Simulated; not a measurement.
Species: Bk31+. Configuration: [Kr] 4d10 4f14 5s2 5p4 (the NIST ground configuration). All-electron calculation, non-relativistic Kohn-Sham, LB94 model potential, spin-polarised, spherical densities, point nucleus; open shells are filled with parallel spins first (spin-orbit coupling, left out, can overturn this in heavy ions); relativity is left out, which matters for an element this heavy. Program: a radial shooting solver on a logarithmic mesh with Libxc functionals.

Normalised radial functions P(r) = r R(r), r in bohr:

r          4f up
0.001475  0.0000
0.001921  0.0000
0.002481  0.0000
0.00323   0.0000
0.004207  0.0000
0.005477  0.0000
0.007075  0.0001
0.009213  0.0003
0.012     0.0009
0.0155    0.0022
0.02018   0.0058
0.02628   0.0144
0.03421   0.0348
0.0442    0.0779
0.05755   0.1689
0.07494   0.3398
0.09758   0.6247
0.126     1.0159
0.1641    1.4733
0.2137    1.8252
0.2783    1.8849
0.3595    1.5913
0.4681    1.0401
0.6095    0.4934
0.7873    0.1623
1.025     0.0304
1.335     0.0028
1.738     0.0001

4f up: eigenvalue -1416.7 eV, 0 radial nodes, <r> = 0.308 bohr, 90 % of the charge inside 0.469 bohr.

The run behind this took 0.25 s of wall time on one thread (processor not recorded).
